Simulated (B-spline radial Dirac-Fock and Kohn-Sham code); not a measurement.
## Db⁸⁰⁺: scattering cross sections and density moments

System: Db⁸⁰⁺ in the configuration [Ar] 3d7 (predicted ground configuration).

Level of theory: relativistic Hartree-Fock (Dirac-Fock) wave functions, averaged over the configuration; a radial atomic solver.

```
Sum of ⟨r⟩                          : 2.112 bohr
Sum of ⟨r²⟩                         : 0.2542 bohr²
Sum of ⟨1/r⟩                        : 773.87 per bohr
Langevin diamagnetic susceptibility : -0.201 × 10⁻⁶ cm³/mol
Lamb shielding (α²/3)Σ⟨1/r⟩         : 13740 ppm
```

Coherent scattering is the Thomson cross section weighted by f₀², without anomalous dispersion; incoherent scattering is Klein-Nishina weighted by S. The Lamb formula is the non-relativistic shielding expression. Electron correlation is left out. A dash stands where the photon energy is too low for the impulse approximation behind that column.

| hν (keV) | coherent (b) | incoherent (b) | incoherent per electron (b) |
| --- | --- | --- | --- |
| 2 | 415.0 | – | – |
| 5 | 410.8 | – | – |
| 8.0478 | 403.0 | – | – |
| 30 | 284.5 | – | – |
| 50 | 179.9 | – | – |
| 200 | 25.84 | 7.408 | 0.296 |
| 500 | 5.412 | 6.443 | 0.258 |
| 1000 | 1.515 | 5.021 | 0.201 |

Incoherent scattering overtakes coherent scattering between 200 and 500 keV.

Values without a named source are computed, but for edge energies of neutral atoms, which are taken from tables.
